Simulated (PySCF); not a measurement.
C5H15Si2, charge +1, singlet, geometry from GFN2-xTB (a state made from the parent by changing its charge); PySCF with MP2/6-31G.

The PySCF input:
```python
from pyscf import gto, scf, mp

mol = gto.Mole()
mol.atom = '''
    C     2.290173   -0.982544    1.328079
    Si    1.258017   -0.035864    0.051350
    C     2.449701    0.824145   -1.145291
    Si   -1.142598    0.038370   -0.044372
    C    -1.642585   -1.411697   -1.173861
    C    -1.738430   -0.173547    1.752047
    C    -1.580018    1.742668   -0.772886
    H     1.688313   -1.360346    2.152025
    H     2.784413   -1.839241    0.871373
    H     3.072167   -0.355053    1.754698
    H     3.209607    0.136718   -1.516061
    H     1.940078    1.245948   -2.009151
    H     2.974433    1.641262   -0.651595
    H    -1.320151   -2.370873   -0.777940
    H    -2.723975   -1.456072   -1.273463
    H    -1.234792   -1.312022   -2.176089
    H    -1.362185    0.608922    2.405497
    H    -1.441057   -1.130178    2.172602
    H    -2.823460   -0.131097    1.797074
    H    -1.182401    1.875443   -1.775193
    H    -2.658514    1.857888   -0.841690
    H    -1.211385    2.559457   -0.158301
'''
mol.basis = '6-31g'
mol.charge = 1
mol.spin = 0
mol.verbose = 4
mol.cart = True
mol.build()

mf = scf.RHF(mol)
mf.kernel()

pt = mp.MP2(mf)
pt.kernel()
print('E(MP2) = %.10f' % pt.e_tot)
```

Output, abridged:

```
PySCF version 2.14.0

[INPUT] verbose = 4
[INPUT] num. atoms = 22
[INPUT] num. electrons = 72
[INPUT] charge = 1
[INPUT] spin (= nelec alpha-beta = 2S) = 0
[INPUT] symmetry False subgroup None
[INPUT] Mole.unit = angstrom
[INPUT] Cartesian GTO integrals (6d 10f)
[INPUT] Symbol           X                Y                Z      unit          X                Y                Z       unit  Magmom
[...]
nuclear repulsion = 445.960668211575
number of shells = 69
number of NR pGTOs = 262
number of NR cGTOs = 101
basis = 6-31g
ecp = {}

******** <class 'pyscf.scf.hf.RHF'> ********
method = RHF
initial guess = minao
damping factor = 0
level_shift factor = 0
DIIS = <class 'pyscf.scf.diis.CDIIS'>
diis_start_cycle = 1
diis_space = 8
diis_damp = 0
SCF conv_tol = 1e-09
SCF conv_tol_grad = None
SCF max_cycles = 50
direct_scf = True
direct_scf_tol = 1e-13
Set gradient conv threshold to 3.16228e-05
Initial guess from minao.
init E= -776.376218451827
[...]
cycle= 1 E= -775.490945814068  delta_E= 0.885  |g|= 0.397  |ddm|= 3.68
[...]
cycle= 2 E= -775.561578546956  delta_E= -0.0706  |g|= 0.0947  |ddm|= 0.842
[...]
cycle= 3 E= -775.566057936681  delta_E= -0.00448  |g|= 0.0238  |ddm|= 0.198
[...]
cycle= 4 E= -775.566379871211  delta_E= -0.000322  |g|= 0.00437  |ddm|= 0.056
[...]
cycle= 5 E= -775.566393337148  delta_E= -1.35e-05  |g|= 0.00159  |ddm|= 0.0116
[...]
cycle= 6 E= -775.566394810037  delta_E= -1.47e-06  |g|= 0.000311  |ddm|= 0.00376
[...]
cycle= 7 E= -775.566394903568  delta_E= -9.35e-08  |g|= 5.78e-05  |ddm|= 0.0011
[...]
cycle= 8 E= -775.566394905877  delta_E= -2.31e-09  |g|= 1.48e-05  |ddm|= 0.00015
[...]
cycle= 9 E= -775.566394906038  delta_E= -1.61e-10  |g|= 5.3e-06  |ddm|= 3.67e-05
[...]
Extra cycle  E= -775.566394906054  delta_E= -1.55e-11  |g|= 2.52e-06  |ddm|= 1.27e-05
converged SCF energy = -775.566394906054

******** <class 'pyscf.mp.mp2.RMP2'> ********
nocc = 36, nmo = 101
E(RMP2) = -776.134295663009  E_corr = -0.567900756955211
E(SCS-RMP2) = -776.148301084499  E_corr = -0.581906178445166
E_corr(same-spin) = -0.11489391911664
E_corr(oppo-spin) = -0.453006837838572
E(MP2) = -776.1342956630
```
